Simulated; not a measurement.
Dy+, configuration [Xe] 4f9 6s2 (not the ground configuration).

All-electron calculation, scalar-relativistic Kohn-Sham, BLYP, spin-polarised, spherical densities, finite nucleus; open shells are filled with parallel spins first (spin-orbit coupling, left out, can overturn this in heavy ions); Fermi nuclear charge, rms radius 5.2218 fm. Program: a radial shooting solver on a logarithmic mesh with Libxc functionals.

Energy parts (eV):
| part | energy |
|---|---|
| total | -330804.17 |
| kinetic | 356845.63 |
| electron-nucleus | -808522.14 |
| Hartree | 128039.83 |
| exchange-correlation | -7167.49 |

Orbitals (lengths in bohr, moments of r in powers of bohr; <r^-3> diverges for s and p1/2; r(max) is where P^2 peaks; r(90%) holds 90 % of the orbital's charge):
[
 {"orbital": "1s up", "occ.": "1", "eigenvalue (eV)": "-53671.49", "<r^-3>": "-", "r(max)": "0.01338", "r(90%)": "0.0382", "<1/r>": "74.55"},
 {"orbital": "1s down", "occ.": "1", "eigenvalue (eV)": "-53671.49", "<r^-3>": "-", "r(max)": "0.01338", "r(90%)": "0.0382", "<1/r>": "74.55"},
 {"orbital": "2s up", "occ.": "1", "eigenvalue (eV)": "-8950.701", "<r^-3>": "-", "r(max)": "0.07604", "r(90%)": "0.139", "<1/r>": "17.33"},
 {"orbital": "2s down", "occ.": "1", "eigenvalue (eV)": "-8950.652", "<r^-3>": "-", "r(max)": "0.07604", "r(90%)": "0.139", "<1/r>": "17.33"},
 {"orbital": "2p up", "occ.": "3", "eigenvalue (eV)": "-7944.773", "<r^-3>": "12810", "r(max)": "0.06168", "r(90%)": "0.129", "<1/r>": "16.09"},
 {"orbital": "2p down", "occ.": "3", "eigenvalue (eV)": "-7944.738", "<r^-3>": "12810", "r(max)": "0.06168", "r(90%)": "0.129", "<1/r>": "16.09"},
 {"orbital": "3s up", "occ.": "1", "eigenvalue (eV)": "-2005.506", "<r^-3>": "-", "r(max)": "0.2155", "r(90%)": "0.344", "<1/r>": "6.372"},
 {"orbital": "3s down", "occ.": "1", "eigenvalue (eV)": "-2003.463", "<r^-3>": "-", "r(max)": "0.2154", "r(90%)": "0.344", "<1/r>": "6.377"},
 {"orbital": "3p up", "occ.": "3", "eigenvalue (eV)": "-1696.640", "<r^-3>": "2722", "r(max)": "0.2117", "r(90%)": "0.349", "<1/r>": "5.973"},
 {"orbital": "3p down", "occ.": "3", "eigenvalue (eV)": "-1694.606", "<r^-3>": "2727", "r(max)": "0.2116", "r(90%)": "0.349", "<1/r>": "5.978"},
 {"orbital": "3d up", "occ.": "5", "eigenvalue (eV)": "-1298.853", "<r^-3>": "364.4", "r(max)": "0.1730", "r(90%)": "0.330", "<1/r>": "5.666"},
 {"orbital": "3d down", "occ.": "5", "eigenvalue (eV)": "-1297.292", "<r^-3>": "365.0", "r(max)": "0.1729", "r(90%)": "0.330", "<1/r>": "5.670"},
 {"orbital": "4s up", "occ.": "1", "eigenvalue (eV)": "-410.8725", "<r^-3>": "-", "r(max)": "0.4938", "r(90%)": "0.760", "<1/r>": "2.692"},
 {"orbital": "4s down", "occ.": "1", "eigenvalue (eV)": "-406.3061", "<r^-3>": "-", "r(max)": "0.4938", "r(90%)": "0.761", "<1/r>": "2.691"},
 {"orbital": "4p up", "occ.": "3", "eigenvalue (eV)": "-309.0293", "<r^-3>": "613.2", "r(max)": "0.5157", "r(90%)": "0.815", "<1/r>": "2.470"},
 {"orbital": "4p down", "occ.": "3", "eigenvalue (eV)": "-304.5324", "<r^-3>": "612.0", "r(max)": "0.5156", "r(90%)": "0.816", "<1/r>": "2.468"},
 {"orbital": "4d up", "occ.": "5", "eigenvalue (eV)": "-170.2661", "<r^-3>": "68.93", "r(max)": "0.5338", "r(90%)": "0.912", "<1/r>": "2.181"},
 {"orbital": "4d down", "occ.": "5", "eigenvalue (eV)": "-165.8692", "<r^-3>": "68.65", "r(max)": "0.5338", "r(90%)": "0.915", "<1/r>": "2.177"},
 {"orbital": "4f up", "occ.": "7", "eigenvalue (eV)": "-19.2620", "<r^-3>": "9.722", "r(max)": "0.5332", "r(90%)": "1.37", "<1/r>": "1.627"},
 {"orbital": "4f down", "occ.": "2", "eigenvalue (eV)": "-15.3936", "<r^-3>": "9.385", "r(max)": "0.5355", "r(90%)": "1.44", "<1/r>": "1.594"},
 {"orbital": "5s up", "occ.": "1", "eigenvalue (eV)": "-62.2533", "<r^-3>": "-", "r(max)": "1.143", "r(90%)": "1.83", "<1/r>": "1.043"},
 {"orbital": "5s down", "occ.": "1", "eigenvalue (eV)": "-60.1624", "<r^-3>": "-", "r(max)": "1.152", "r(90%)": "1.86", "<1/r>": "1.030"},
 {"orbital": "5p up", "occ.": "3", "eigenvalue (eV)": "-37.5379", "<r^-3>": "84.59", "r(max)": "1.295", "r(90%)": "2.18", "<1/r>": "0.8794"},
 {"orbital": "5p down", "occ.": "3", "eigenvalue (eV)": "-36.0249", "<r^-3>": "80.63", "r(max)": "1.309", "r(90%)": "2.22", "<1/r>": "0.8636"},
 {"orbital": "6s up", "occ.": "1", "eigenvalue (eV)": "-10.4454", "<r^-3>": "-", "r(max)": "3.021", "r(90%)": "4.97", "<1/r>": "0.3675"},
 {"orbital": "6s down", "occ.": "1", "eigenvalue (eV)": "-10.2508", "<r^-3>": "-", "r(max)": "3.064", "r(90%)": "5.04", "<1/r>": "0.3627"}
]

The highest occupied level is 6s down at -10.251 eV. Spin moment in Bohr magnetons: 5. The density falls to 0.001 e/bohr^3 at r = 4.78 bohr. Summed over all electrons, <r^2> = 61.71 bohr^2, which gives a Langevin (diamagnetic) susceptibility term of -48.9 x 10^-6 cm^3/mol.

Run time: the calculation behind this took 0.3 s on one thread (processor not recorded).
